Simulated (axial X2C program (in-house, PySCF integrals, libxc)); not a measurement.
Spin–orbit effects down a group: molecules with H (ions), PBE0

Calculated with an axial X2C code built on PySCF integrals, spin-free (one-electron X2C) or two-component (2c: spin–orbit coupling with atomic mean-field Coulomb and Gaunt terms, which also bring small scalar terms), in Dyall basis sets with cores contracted in-house; open shells are unrestricted.

Basis sets: Cr dyall-cv3z, H dyall-v3z, Mo dyall-cv3z, Sg dyall-cv3z, W dyall-cv3z.

| molecule | spin-free state | Re (Å) | ωe (cm⁻¹) | De (eV) | 2c state | Re 2c (Å) | ωe 2c (cm⁻¹) | De 2c (eV) |
| --- | --- | --- | --- | --- | --- | --- | --- | --- |
| CrH⁺ | M_S = 2, Λ = 0 | 1.597 | 1819.0 | 1.49 | Ω = 2 | 1.597 | 1817.9 | 1.48 |
| MoH⁺ | M_S = 2, Λ = 0 | 1.665 | 1943.4 | 1.86 | Ω = 2 | 1.665 | 1942.2 | 1.85 |
| WH⁺ | M_S = 2, Λ = 1 | 1.685 | 2038.4 | 2.55 | Ω = 1 | 1.687 | 2028.8 | n/a |
| SgH⁺ | M_S = 2, Λ = 1 | 1.728 | 2090.8 | 2.78 | Ω = 0 | 1.709 | 2114.4 | 2.24 |

Q: Work out the shifts from the spin-free to the two-component result.

A: 

```json
{"molecule": "CrH⁺", "2c state": "Ω = 2", "ΔRe (Å)": "0.000", "Δωe (cm⁻¹)": "-1.1", "ΔDe (eV)": "-0.01"}
{"molecule": "MoH⁺", "2c state": "Ω = 2", "ΔRe (Å)": "0.000", "Δωe (cm⁻¹)": "-1.2", "ΔDe (eV)": "-0.01"}
{"molecule": "WH⁺", "2c state": "Ω = 1", "ΔRe (Å)": "0.002", "Δωe (cm⁻¹)": "-9.6", "ΔDe (eV)": "n/a"}
{"molecule": "SgH⁺", "2c state": "Ω = 0", "ΔRe (Å)": "other state", "Δωe (cm⁻¹)": "other state", "ΔDe (eV)": "n/a"}
```

Shifts of one unit in the last digit are rounding.

Fragments in 2c: Cr+ + H, Mo+ + H, W+ + H, Sg+ + H. Each entry is the lowest single determinant of a limited PBE0 search at one distance. De goes to single-determinant-based atoms at the same level (for ions the charge split of lowest energy) and is withheld (n/a) where an atom does not fit its ground term or J level. Main or longest-lived isotopes. One determinant is a doubtful description, or other states lie close, for CrH⁺, MoH⁺, WH⁺, SgH⁺; these need not be ground states, and all values refer to the states named. Some open-shell Ω = 0 determinants are out of reach, so the Ω given for CrH⁺, MoH⁺, WH⁺ need not be the lowest component. With several unpaired electrons the Ω given is that of one determinant, not necessarily of the lowest component. The functionals have no current term, which raises determinants with orbital currents. The lowest determinant changes configuration between the Hamiltonians for SgH⁺, so two states are compared there.

Time and hardware: 8 timed runs behind this (inputs of 2 atoms) took 2.3 to 16 s of wall time each (median 8.4 s), on one thread of various Arm Neoverse and Intel Xeon processors. The hosts were shared with other jobs, which can slow a run.
